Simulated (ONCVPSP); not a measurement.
LDA (Perdew-Wang 92) ONCV dataset for Pa, scalar-relativistic all-electron reference.

Pa, optimised norm-conserving Vanderbilt (ONCV), made with ONCVPSP 4.0.1 (LDA (Perdew-Wang 92), scalar-relativistic). Core [Xe] 4f14 5d10, reference 5f1.5 6s2 6p6 6d1.5 7s2. Waves: 6s+7s: rc 2.30 bohr, ncon 4, nbas 8, qcut 6 1/bohr, 2 projectors; 6p: rc 2.05 bohr, ncon 4, nbas 7, qcut 4.8 1/bohr, 1 projector; 6d: rc 4.00 bohr, ncon 4, nbas 9, qcut 3.6 1/bohr, 2 projectors, debl 2 Ha; 5f: rc 1.80 bohr, ncon 4, nbas 8, qcut 8.4 1/bohr, 2 projectors, debl 0.6 Ha. Local part: polynomial inside 1.40 bohr (lpopt 5, dvloc0 0 Ha). Core correction: Teter function, fcfact 2.75, rcfact 1.05.

(1) Estimate the cutoffs (Ha) at which the residual kinetic energy of the hardest occupied pseudo-wave falls to 1 and 0.1 mHa per electron.

(2) Does the potential have ghost states?

(3) Which valence shell sets the plane-wave cutoff?

Answers

(1) 31 Ha and 35 Ha.

(2) Ghosts flagged at negative energy: s at -111.8 eV, p at -28.0 eV; GHOST(+) flagged for d at 144.8 eV. A true bound ghost makes a file unfit for plane-wave use.

(3) 5f: 31 Ha for 1 mHa per electron, against 12 Ha for 6s.

4 of 4 tests not solved or not reliable.

Run time: the ONCVPSP run behind this took 4.4 s (wall time) on one thread (processor not recorded).
